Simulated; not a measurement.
Isomers of C$_{2}$H$_{9}$BSi$_{2}$, relaxed with PBE0-D4/def2-TZVP; electronic energies, one conformer each and not always the lowest. Functionals use def2-TZVPP; CBS adds triple-zeta CCSD(T) − MP2 to the MP2 limit of def2-TZVPP and def2-QZVPP.

(1) Order them by energy at frozen-core CCSD(T)/CBS, lowest first. (Estimate.)
A. `[SiH3][SiH]1CBC1`
B. `CB1[SiH2]C[SiH2]1`
C. `BC1C[SiH2][SiH2]1`
D. `BC(=C)[SiH2][SiH3]`
E. `CBC1[SiH2][SiH2]1`
F. `CB[SiH]1C[SiH2]1`

(2) How do PBE-D4, HF/CBS(def2), ωB97M-V, r2SCAN-D4 place them (kJ/mol, against `[SiH3][SiH]1CBC1`)? (An estimate is asked.)

Answers

(1) A (0.0 kJ/mol), E (35.8 kJ/mol), B (49.7 kJ/mol), F (58.6 kJ/mol), C (79.5 kJ/mol), D (93.6 kJ/mol).

(2) Computed: 
```json
{"isomer": "`BC1C[SiH2][SiH2]1`", "PBE-D4": "82.0", "HF/CBS(def2)": "90.7", "ωB97M-V": "79.3", "r2SCAN-D4": "88.2"}
{"isomer": "`CB[SiH]1C[SiH2]1`", "PBE-D4": "37.5", "HF/CBS(def2)": "112.2", "ωB97M-V": "60.6", "r2SCAN-D4": "49.1"}
{"isomer": "`CBC1[SiH2][SiH2]1`", "PBE-D4": "37.1", "HF/CBS(def2)": "33.5", "ωB97M-V": "35.0", "r2SCAN-D4": "34.6"}
{"isomer": "`CB1[SiH2]C[SiH2]1`", "PBE-D4": "48.3", "HF/CBS(def2)": "41.7", "ωB97M-V": "51.0", "r2SCAN-D4": "50.9"}
{"isomer": "`BC(=C)[SiH2][SiH3]`", "PBE-D4": "111.9", "HF/CBS(def2)": "43.6", "ωB97M-V": "102.1", "r2SCAN-D4": "110.3"}
```

Wall-clock times of runs on species here (14 atoms): PBE-D4/def2-TZVPP single point (6 runs), 3.2 to 5 s each; B97M-V/def2-TZVPP single point, 12 s; MP2/def2-QZVPP single point (6 runs), 33 to 57 s each; CCSD(T)/def2-TZVPP single point (6 runs), 12 to 17 min each. They ran on 4 threads of Arm Neoverse V1 or Arm Neoverse V2. The hosts were shared, and the program was a development build.
